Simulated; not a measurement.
Species: Po9+. Configuration: [Xe] 4f14 5d7. All-electron calculation, Dirac Kohn-Sham, PBE, spin-unpolarised, spherical densities, finite nucleus; open shells fill j = l - 1/2 first; Fermi nuclear charge, rms radius 5.5628 fm. Program: a radial shooting solver on a logarithmic mesh with Libxc functionals.

X-ray form factor f0, the Fourier transform of the density (f0(0) = 75):

sin(theta)/lambda (1/angstrom),f0 (electrons)
0.05,74.584
0.1,73.370
0.15,71.450
0.2,68.961
0.25,66.068
0.3,62.934
0.4,56.523
0.5,50.573
0.6,45.433
0.8,37.402
1,31.309
1.25,25.309
1.5,20.850
2,15.726

Cost: the calculation behind this took 0.19 s (wall time) on one thread (processor not recorded).
